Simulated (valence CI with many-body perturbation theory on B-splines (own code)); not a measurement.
Results of a calculation; reference values are marked as such.
**Rf71+: magnetic and hyperfine properties of the levels**

Method: configuration interaction combined with many-body perturbation theory (CI+MBPT): five valence electrons over a frozen Dirac-Fock core [Ar] 3d10, a basis of 11 s, 11 p, 10 d, 8 f, 5 g, 2 h functions for each j, with the one-electron correlation potential Σ1, the two-electron term Σ2, the three-electron term Σ3, Breit, model QED; selected CI, second order for the rest, scaled by the run's own slope (own B-spline code, finite nucleus).

The last digits are not significant, and no measured levels were compared; by estimate large intervals hold to a few tenths of a per cent, small ones and those within an open d or f shell to about a per cent. Among the levels kept, up to 2200 cm⁻¹ of a level comes from second order outside the variational space, and about a tenth of that is noise between levels of different J, which matters for small intervals.

A/g_I is the dipole constant over the nuclear g factor μ/I (μ in nuclear magnetons, uniformly magnetised nucleus), B/Q the quadrupole constant per barn. Both hold the static response of the core; the bare values leave it out. Large factors of s and p1/2 electrons are usually good to 5 to 10 %; those of open d and f shells near neutrality can be off by tens of per cent, and small factors of p3/2, d and f electrons come from cancelling terms and can be off by a factor of two or in sign, in half-filled shells by more. B is blank for J = 1/2, where it vanishes, and for nearly pure S terms. Energies count from the lowest level.

Levels are named by their leading jj configuration (3d3/2^4 stands for four electrons in 3d with j = 3/2), which in mixed levels can hold well under half, so a name can repeat and another be missing. Letters in brackets count levels of one name in rising energy.

| Level | E (eV) | g | A/g_I (MHz) | A/g_I bare | B/Q (MHz/b) | B/Q bare |
| --- | --- | --- | --- | --- | --- | --- |
| (4s^2 4p1/2^2 4p3/2) J=3/2 | 0.0 | 1.329 | 222000 | 213000 | 500000 | 489000 |
| (4s^2 4p1/2^2 4d3/2) J=3/2 | 266.6 | 0.783 | 118000 | 119000 | 94400 | 93600 |
| (4s^2 4p1/2^2 4d5/2) J=5/2 | 396.8 | 1.192 | 43600 | 44300 | 74800 | 73500 |
| (4s^2 4p1/2 4p3/2^2) J=3/2 | 604.1 | 1.456 | -673000 | -662000 | 21000 | 20500 |
| (4s^2 4p1/2 4p3/2^2) J=5/2 | 612.0 | 1.186 | 1120000 | 1090000 | -1220 | -1160 |
| (4s^2 4p1/2 4p3/2^2) J=1/2 | 623.6 | 0.648 | 4710000 | 4600000 |  |  |
| (4s^2 4p1/2^2 4f5/2) J=5/2 | 684.3 | 0.846 | 26800 | 29400 | 14000 | 11300 |
| (4s^2 4p1/2^2 4f7/2) J=7/2 | 725.1 | 1.134 | 13800 | 15300 | 5900 | 1330 |
| (4s 4p1/2^2 4p3/2^2) J=5/2 | 792.3 | 1.457 | 2530000 | 2460000 | 59500 | 58200 |
| (4s 4p1/2^2 4p3/2^2) J=1/2 | 817.2 | 2.011 | 1.15e+07 | 1.12e+07 |  |  |
| (4s 4p1/2^2 4p3/2^2) J=3/2 | 818.9 | 1.177 | -1970000 | -1930000 | -39700 | -38900 |
| (4s^2 4p1/2 4p3/2 4d3/2) J=5/2 [a] | 868.5 | 0.959 | 839000 | 819000 | -44600 | -43000 |
| (4s^2 4p1/2 4p3/2 4d3/2) J=3/2 [a] | 870.2 | 0.888 | 797000 | 780000 | -297000 | -290000 |
| (4s^2 4p1/2 4p3/2 4d3/2) J=1/2 [a] | 870.2 | 0.191 | 2020000 | 1980000 |  |  |
| (4s^2 4p1/2 4p3/2 4d3/2) J=7/2 | 877.5 | 1.009 | 818000 | 799000 | 582000 | 570000 |
| (4s^2 4p1/2 4p3/2 4d3/2) J=5/2 [b] | 901.7 | 1.139 | -205000 | -200000 | 538000 | 527000 |
| (4s^2 4p1/2 4p3/2 4d3/2) J=3/2 [b] | 905.9 | 1.186 | -8610 | -9890 | 41600 | 40000 |
| (4s^2 4p1/2 4p3/2 4d3/2) J=1/2 [b] | 906.9 | 1.673 | 1760000 | 1710000 |  |  |
| (4s^2 4p1/2 4p3/2 4d5/2) J=7/2 [a] | 986.0 | 1.304 | -400000 | -391000 | 544000 | 532000 |
| (4s^2 4p1/2 4p3/2 4d5/2) J=9/2 | 995.6 | 1.177 | 621000 | 607000 | 569000 | 556000 |
| (4s^2 4p1/2 4p3/2 4d5/2) J=3/2 [a] | 997.7 | 1.321 | -860000 | -838000 | -201000 | -197000 |
| (4s^2 4p1/2 4p3/2 4d5/2) J=5/2 [a] | 1000.9 | 1.104 | 925000 | 904000 | -364000 | -356000 |
| (4s^2 4p1/2 4p3/2 4d5/2) J=5/2 [b] | 1015.4 | 1.293 | -461000 | -450000 | -10400 | -9920 |
| (4s^2 4p1/2 4p3/2 4d5/2) J=7/2 [b] | 1018.4 | 1.134 | 753000 | 735000 | -43900 | -42600 |
| (4s^2 4p1/2 4p3/2 4d5/2) J=3/2 [b] | 1022.6 | 0.936 | 1490000 | 1460000 | 50100 | 49100 |
| (4s^2 4p1/2 4p3/2 4d5/2) J=1/2 | 1024.5 | 1.216 | -1560000 | -1520000 |  |  |
| (4s 4p1/2^2 4p3/2 4d3/2) J=5/2 [a] | 1055.7 | 1.239 | 1920000 | 1870000 | 170000 | 166000 |
| (4s 4p1/2^2 4p3/2 4d3/2) J=3/2 [a] | 1056.5 | 1.243 | 920000 | 895000 | 8540 | 7660 |
| (4s 4p1/2^2 4p3/2 4d3/2) J=1/2 [a] | 1057.2 | 2.284 | 6200000 | 6040000 |  |  |
| (4s 4p1/2^2 4p3/2 4d3/2) J=7/2 | 1064.7 | 1.216 | 1840000 | 1800000 | 573000 | 561000 |
| (4s 4p1/2^2 4p3/2 4d3/2) J=3/2 [b] | 1079.5 | 1.005 | 962000 | 939000 | -268000 | -261000 |
| (4s 4p1/2^2 4p3/2 4d3/2) J=5/2 [b] | 1087.0 | 0.924 | -872000 | -850000 | 341000 | 334000 |
| (4s 4p1/2^2 4p3/2 4d3/2) J=1/2 [b] | 1088.2 | 0.541 | 1960000 | 1920000 |  |  |
| (4s^2 4p1/2 4d3/2^2) J=5/2 | 1141.6 | 0.758 | 986000 | 966000 | 32300 | 31600 |
| (4s 4p1/2^2 4p3/2 4d5/2) J=9/2 | 1170.9 | 1.330 | 1420000 | 1380000 | 571000 | 559000 |
| (4s^2 4p1/2 4d3/2^2) J=1/2 | 1171.8 | 0.642 | 4690000 | 4580000 |  |  |
| (4s^2 4p1/2 4d3/2^2) J=3/2 | 1178.9 | 0.807 | -817000 | -794000 | -15500 | -15200 |
| (4s 4p1/2^2 4p3/2 4d5/2) J=5/2 [a] | 1186.6 | 1.363 | 2270000 | 2210000 | -289000 | -283000 |
| (4s 4p1/2^2 4p3/2 4d5/2) J=7/2 [a] | 1194.2 | 1.257 | 679000 | 663000 | 307000 | 300000 |
| (4s 4p1/2^2 4p3/2 4d5/2) J=3/2 [a] | 1196.8 | 1.109 | -1420000 | -1390000 | -282000 | -276000 |

Timing: the run behind this took 5.4 min of wall time on one thread of Arm Neoverse V1. The host was shared with other jobs.
